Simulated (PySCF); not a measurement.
C4H4BBrO.
SMILES: `Bc1ccoc1Br`

Computed, not measured: PBE0-D3(BJ)/def2-SVP geometry optimisation, gas phase (PySCF).

Take the most abundant isotopes and a rigid rotor. 

Question: What are A, B and C (cm⁻¹)?

Answer: Ia = 140.45, Ib = 387.17, Ic = 527.63 u·Å²; 505379 MHz·u·Å²/I gives 3598, 1305 and 957.8 MHz, that is A = 0.12002, B = 0.04354, C = 0.03195 cm⁻¹.

Question: Classify the top.

Answer: An asymmetric top; Ray's κ = -0.737.

Question: Is it planar, by Δ = Ic − Ia − Ib?

Answer: Planar: Δ = Ic − Ia − Ib = 0.00 u·Å². For a rigid frame Δ = −2 Σ m c², so it vanishes when all atoms lie in the ab plane; here none is more than 0.01 Å from it.

Question: Give the coordinates in the principal-axis frame, origin at the centre of mass.

Answer: The sense of each axis is arbitrary; atoms in the order of the calculation.
```csv
atom,mass (u),a (Å),b (Å),c (Å)
B1,11.009,1.147,-2.357,0.001
C2,12.000,1.357,-0.846,-0.001
C3,12.000,2.593,-0.093,-0.001
C4,12.000,2.267,1.221,0.001
O5,15.995,0.909,1.364,0.000
C6,12.000,0.386,0.142,-0.001
Br7,78.918,-1.458,0.043,0.000
H8,1.008,2.102,-3.098,0.003
H9,1.008,0.031,-2.816,-0.003
H10,1.008,3.596,-0.514,0.001
H11,1.008,2.834,2.148,0.000
```

Question: Which lines would a microwave search look for?

Answer: The dipole components are |μa| = 1.04 D, |μb| = 1.16 D, |μc| = 0.00 D; the mirror of this Cs structure is the ab plane, so μc vanishes by symmetry and there are no c-type lines. The squared components, which scale the intensities, stand as 0.81 : 1.00 (a : b). Some of the stronger lines:

| type | branch | J(Ka,Kc) | MHz | lower level (cm⁻¹) |
| --- | --- | --- | --- | --- |
| b | R | 3(1,2) ← 2(2,1) | 408 | 0.556 |
| a | Q | 4(2,2) ← 4(2,3) | 524 | 1.083 |
| b | R | 2(0,2) ← 1(1,1) | 2197 | 0.152 |
| b | Q | 1(1,0) ← 1(0,1) | 2640 | 0.075 |
| a | Q | 4(1,3) ← 4(1,4) | 3458 | 0.776 |
| b | Q | 3(1,2) ← 3(0,3) | 3665 | 0.447 |
| a | R | 2(1,2) ← 1(1,1) | 4179 | 0.152 |
| a | R | 2(0,2) ← 1(0,1) | 4490 | 0.075 |
| a | R | 2(1,1) ← 1(1,0) | 4874 | 0.164 |
| b | Q | 3(2,1) ← 3(1,2) | 6562 | 0.569 |
| a | R | 3(2,2) ← 2(2,1) | 6789 | 0.556 |
| a | R | 3(2,1) ← 2(2,0) | 6933 | 0.557 |
| a | R | 3(1,2) ← 2(1,1) | 7286 | 0.326 |
| b | Q | 2(2,1) ← 2(1,2) | 7921 | 0.291 |
| a | R | 4(0,4) ← 3(0,3) | 8709 | 0.447 |
| b | R | 4(1,4) ← 3(0,3) | 9874 | 0.447 |
| b | R | 2(2,0) ← 1(1,1) | 12136 | 0.152 |
| b | Q | 3(3,0) ← 3(2,1) | 12177 | 0.788 |
| b | Q | 3(3,1) ← 3(2,2) | 12355 | 0.782 |
| b | Q | 4(3,2) ← 4(2,3) | 12450 | 1.083 |
| b | R | 3(2,1) ← 2(1,2) | 14891 | 0.291 |
| b | R | 4(2,3) ← 3(1,2) | 15406 | 0.569 |
| b | Q | 4(4,0) ← 4(3,1) | 17190 | 1.499 |
| b | Q | 4(4,1) ← 4(3,2) | 17206 | 1.498 |
| b | R | 3(3,1) ← 2(2,0) | 19108 | 0.557 |
| b | R | 4(3,2) ← 3(2,1) | 21293 | 0.788 |
| b | R | 4(3,1) ← 3(2,2) | 21491 | 0.782 |
| b | R | 4(4,1) ← 3(3,0) | 26323 | 1.194 |

PBE0-D3(BJ)/def2-SVP frequencies: not computed here. Constants of a rigid frame at the computed geometry: no zero-point averaging, no centrifugal distortion. Quadrupole hyperfine structure (11B, 79Br) is left out.

Run time: the PBE0-D3(BJ)/def2-SVP geometry optimisation behind this (11 atoms in its input) needed 79 s on one thread of Arm Neoverse V1, with a peak memory of 0.52 GiB. The host was shared with other jobs.
